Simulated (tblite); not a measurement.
Parent: `[CH3:1][NH:2][CH2:3][Si@H:4]([NH2:5])[C:6]#[N:7]` with C1–N2–C3–Si4 180°, N2–C3–Si4–N5 173°, C3–Si4–N5–H 50° and -169°, C3H9N3Si.

Computed geometry: GFN2-xTB, gas phase. One conformer each, not checked by frequencies here.

```tsv
coordinate of the parent	value
C1–N2	1.449 Å
N2–C3	1.453 Å
C3–Si4	1.901 Å
Si4–N5	1.721 Å
Si4–C6	1.873 Å
C6≡N7	1.145 Å
C1–N2–C3	113.0°
N2–C3–Si4	109.9°
C3–Si4–N5	108.0°
C3–Si4–C6	107.5°
N5–Si4–C6	104.1°
Si4–C6–N7	177.9°
```

Problem. How does the shared frame change in `[CH3:1][NH:2][CH2:3][SiH2:4][C:5]#[N:6]` with C1–N2–C3–Si4 -175°, N2–C3–Si4–C5 -179°, C3H8N2Si? Atoms pair as C1 = C1, N2 = N2, C3 = C3, Si4 = Si4, C6 = C5, N7 = N6 (parent first).

Solution. 
```tsv
parent	relative	value in the relative	change
C1–N2	C1–N2	1.449 Å	0.000
N2–C3	N2–C3	1.453 Å	0.000
C3–Si4	C3–Si4	1.905 Å	+0.004
Si4–C6	Si4–C5	1.870 Å	-0.003
C6≡N7	C5≡N6	1.146 Å	+0.001
C1–N2–C3	C1–N2–C3	113.1°	+0.1
N2–C3–Si4	N2–C3–Si4	109.6°	-0.3
C3–Si4–C6	C3–Si4–C5	106.3°	-1.2
Si4–C6–N7	Si4–C5–N6	179.9°	+2.0
```

Of the parent's bonds, C3–Si4 and Si4–C6 change most and about equally (-0.003 to +0.004 Å).

Problem. How does the shared frame change in `[N:1]#[C:2][Si@@H:3]([NH2:4])[CH2:5][NH:6][SiH3:7]` with C2–Si3–N4–H 154° and -62°, C2–Si3–C5–N6 179°, Si3–C5–N6–Si7 141°, C2H9N3Si2? Atoms pair as N2 = N6, C3 = C5, Si4 = Si3, N5 = N4, C6 = C2, N7 = N1 (parent first).

Solution. 
```csv
parent,relative,value in the relative,change
N2–C3,N6–C5,1.453 Å,0.000
C3–Si4,C5–Si3,1.905 Å,+0.004
Si4–N5,Si3–N4,1.715 Å,-0.006
Si4–C6,Si3–C2,1.870 Å,-0.003
C6≡N7,C2≡N1,1.145 Å,0.000
N2–C3–Si4,N6–C5–Si3,109.1°,-0.8
C3–Si4–N5,C5–Si3–N4,106.0°,-2.0
C3–Si4–C6,C5–Si3–C2,110.1°,+2.6
N5–Si4–C6,N4–Si3–C2,106.3°,+2.2
Si4–C6–N7,Si3–C2–N1,178.5°,+0.6
```

Of the parent's bonds, Si4–N5 changes most (-0.006 Å). Bonds of the relative outside the shared frame: N6–Si7 1.717 Å. Point group C1 → C1.

Problem. How does the shared frame change in `[CH3:1][SiH2:2][NH:3][CH2:4][Si@@H:5]([NH2:6])[C:7]#[N:8]` with C1–Si2–N3–C4 49°, Si2–N3–C4–Si5 79°, N3–C4–Si5–N6 38°, C4–Si5–N6–H 167° and -53°, C3H11N3Si2? Atoms pair as N2 = N3, C3 = C4, Si4 = Si5, N5 = N6, C6 = C7, N7 = N8 (parent first).

Solution. 
```json
{"parent": "N2–C3", "relative": "N3–C4", "value in the relative": "1.452 Å", "change": "-0.001"}
{"parent": "C3–Si4", "relative": "C4–Si5", "value in the relative": "1.914 Å", "change": "+0.013"}
{"parent": "Si4–N5", "relative": "Si5–N6", "value in the relative": "1.720 Å", "change": "-0.001"}
{"parent": "Si4–C6", "relative": "Si5–C7", "value in the relative": "1.868 Å", "change": "-0.005"}
{"parent": "C6≡N7", "relative": "C7≡N8", "value in the relative": "1.145 Å", "change": "0.000"}
{"parent": "N2–C3–Si4", "relative": "N3–C4–Si5", "value in the relative": "114.1°", "change": "+4.2"}
{"parent": "C3–Si4–N5", "relative": "C4–Si5–N6", "value in the relative": "107.0°", "change": "-1.0"}
{"parent": "C3–Si4–C6", "relative": "C4–Si5–C7", "value in the relative": "108.8°", "change": "+1.3"}
{"parent": "N5–Si4–C6", "relative": "N6–Si5–C7", "value in the relative": "104.5°", "change": "+0.4"}
{"parent": "Si4–C6–N7", "relative": "Si5–C7–N8", "value in the relative": "178.5°", "change": "+0.6"}
```

Of the parent's bonds, C3–Si4 changes most (+0.013 Å). Bonds of the relative outside the shared frame: C1–Si2 1.894, Si2–N3 1.719 Å. Point group C1 → C1.

Problem. How does the shared frame change in `[CH3:1][NH:2][CH2:3][Si@:4]([NH2:5])([C:6]#[N:7])[S:8][CH3:9]` with C1–N2–C3–Si4 73°, N2–C3–Si4–N5 43°, C3–Si4–N5–H -35° and 178°, C3–Si4–S8–C9 -59°, C4H11N3SSi? Atoms pair as C1 = C1, N2 = N2, C3 = C3, Si4 = Si4, N5 = N5, C6 = C6, N7 = N7 (parent first).

Solution. 
```
   parent   relative  value in the relative  change
    C1–N2      C1–N2                1.448 Å  -0.001
    N2–C3      N2–C3                1.456 Å  +0.003
   C3–Si4     C3–Si4                1.907 Å  +0.006
   Si4–N5     Si4–N5                1.715 Å  -0.006
   Si4–C6     Si4–C6                1.875 Å  +0.002
    C6≡N7      C6≡N7                1.145 Å   0.000
 C1–N2–C3   C1–N2–C3                 113.2°    +0.2
N2–C3–Si4  N2–C3–Si4                 109.9°     0.0
C3–Si4–N5  C3–Si4–N5                 106.0°    -2.0
C3–Si4–C6  C3–Si4–C6                 109.4°    +1.9
N5–Si4–C6  N5–Si4–C6                 116.3°   +12.2
Si4–C6–N7  Si4–C6–N7                 177.5°    -0.4
```

Of the parent's bonds, C3–Si4 and Si4–N5 change most and about equally (-0.006 to +0.006 Å). Bonds of the relative outside the shared frame: Si4–S8 2.156, S8–C9 1.821 Å. Point group C1 → C1.

Problem. How does the shared frame change in `[CH3:1][NH:2][C:3](=[O:4])[Si@@H:5]([NH2:6])[C:7]#[N:8]` with C1–N2–C3–O4 -2°, N2–C3–Si5–N6 -133°, C3–Si5–N6–H -175° and -32°, C3H7N3OSi? Atoms pair as C1 = C1, N2 = N2, C3 = C3, Si4 = Si5, N5 = N6, C6 = C7, N7 = N8 (parent first).

Solution. 
```
   parent   relative  value in the relative  change
    C1–N2      C1–N2                1.445 Å  -0.004
    N2–C3      N2–C3                1.347 Å  -0.106
   C3–Si4     C3–Si5                1.918 Å  +0.017
   Si4–N5     Si5–N6                1.710 Å  -0.011
   Si4–C6     Si5–C7                1.871 Å  -0.002
    C6≡N7      C7≡N8                1.146 Å  +0.001
 C1–N2–C3   C1–N2–C3                 123.2°   +10.2
N2–C3–Si4  N2–C3–Si5                 118.0°    +8.1
C3–Si4–N5  C3–Si5–N6                 104.4°    -3.6
C3–Si4–C6  C3–Si5–C7                 106.5°    -1.0
N5–Si4–C6  N6–Si5–C7                 108.1°    +4.0
Si4–C6–N7  Si5–C7–N8                 176.6°    -1.3
```

Of the parent's bonds, N2–C3 changes most (-0.106 Å). Bonds of the relative outside the shared frame: C3=O4 1.221 Å. Point group C1 → C1.

Time and hardware: 6 timed runs behind this (GFN2-xTB geometry optimisation; inputs of 14 to 20 atoms) took 0.23 to 3 s of wall time each (median 2.1 s), on one thread of Arm Neoverse N1. The hosts were shared with other jobs.
